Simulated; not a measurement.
Values are calculated unless marked as measured or tabulated.
Species: the iron ion Fe+. Configuration: [Ar] 3d5 4s1 4d1 (not the ground configuration).

Code: a radial shooting solver on a logarithmic mesh with Libxc functionals. Model: scalar-relativistic Kohn-Sham, PBE, spin-polarised, spherical densities, point nucleus; open shells are filled with parallel spins first.

Energy parts (hartree):
part                       energy
total                 -1271.78965
kinetic                1287.08782
electron-nucleus      -3024.82208
Hartree                 521.20999
exchange-correlation    -55.26538

Orbitals (lengths in bohr, moments of r in powers of bohr; <r^-3> diverges for s and p1/2; r(90%) holds 90 % of the orbital's charge):
orbital  occ.  eigenvalue (hartree)     <r^2>      <r>  r(90%)  <r^-3>
1s up       1             -257.8966  0.004596  0.05846   0.104       -
1s down     1             -257.8952  0.004596  0.05846   0.104       -
2s up       1             -30.87646   0.08431   0.2672   0.414       -
2s down     1             -30.77920   0.08393   0.2666   0.413       -
2p up       3             -26.40705   0.06837   0.2358   0.386   479.7
2p down     3             -26.33301   0.06797   0.2352   0.385   481.7
3s up       1              -4.23792    0.7453   0.8041    1.20       -
3s down     1              -4.01456    0.7517   0.8074    1.21       -
3p up       3              -2.98116    0.8402   0.8454    1.30   61.49
3p down     3              -2.76125    0.8525   0.8510    1.31   60.35
3d up       5              -1.01340     1.280    1.003    1.70   5.616
3d down     0              -0.80193     1.371    1.035    1.77   5.395
4s up       1              -0.65005     6.727    2.431    3.59       -
4d up       1              -0.16927     27.97    4.925    7.45  0.2544

The highest occupied level is 4d up at -4.606 eV. The configuration is held as typed, so some empty levels lie below it. The density falls to 0.001 e/bohr^3 at r = 4.57 bohr.

Run time: the calculation behind this took 0.18 s on one thread (processor not recorded).
